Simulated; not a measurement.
`[CH3][SnH]([AlH2])[SiH3]` + H₂O → `[OH][AlH2]` + `[CH3][SnH2][SiH3]` at 500 K and 1 bar (formal hydrolysis of the Al–Sn bond).

Calculated with an electronic-structure code (gas phase, PBE0-D4/def2-TZVP geometries, no zero-point term in ΔE). CBS: MP2 limit from def2 TZ/QZ plus the TZ coupled-cluster correction, frozen cores. This one scheme is used for every species. Elements past krypton have def2 core potentials. For Sn outer-core shells are correlated without core-valence functions, which leaves a few kJ/mol of doubt a bond.

```
                   species  CCSD(T)/CBS energy (Eh)  H − E (kJ/mol)  S (J/(mol·K))
`[CH3][SnH]([AlH2])[SiH3]`               -788.57268           276.6          521.9
                       H₂O                -76.37941            73.2          206.3
              `[OH][AlH2]`               -319.03157            95.7          286.7
       `[CH3][SnH2][SiH3]`               -545.95552           243.6          429.7
```

H − E and S are ideal-gas, rigid-rotor, harmonic terms from PBE0-D4/def2-TZVP, for one conformer and one mirror image of each species. 1 Eh = 2625.50 kJ/mol, R = 8.31446 J/(mol·K).

Task: By hand: ΔE, ΔH, ΔS and ΔG.

Result: ΔE = (-319.03157) + (-545.95552) − (-788.57268) − (-76.37941) = -0.03500 Eh = -91.9 kJ/mol. Δ(H − E) = 95.7 + 243.6 − 276.6 − 73.2 = -10.5, so ΔH = -102.4 kJ/mol. ΔS = 286.7 + 429.7 − 521.9 − 206.3 = -11.8 J/(mol·K). ΔG = -102.4 − 500 × (-11.8)/1000 = -96.5 kJ/mol.

Task: By hand: the equilibrium constant, and the temperature at which ΔG would vanish if ΔH and ΔS stayed fixed.

Result: log₁₀ K = −ΔG/(RT ln 10) = 10.1. ΔG = 0 at ΔH/ΔS = 8678 K, far beyond where these terms or the molecules hold.

The number of gas molecules stays the same, so ΔS is small and ΔH decides. A doubt of 5 kJ/mol in ΔE shifts log₁₀ K by 0.5 here. Other conformers and mirror images would add mixing entropy, several J/(mol·K) or more a flexible species. Modes under 60 cm⁻¹, often nearly free rotors, make the harmonic entropy too high. These are equilibria of isolated gas molecules and say nothing of rates. Largest T1 diagnostic: 0.012 (customary marks: 0.02 for closed shells, 0.045 for open ones).

Wall times of runs on species here (3 to 13 atoms): PBE0-D4/def2-TZVP relaxation (4 runs), 0.8 to 50 s each; PBE0-D4/def2-TZVP vibrational analysis (4 runs), 0.8 s to 3.9 min each. They ran on 2 to 4 threads of Intel Xeon Platinum 8488C (where recorded). Some hosts were shared with other jobs. The program was a development build.
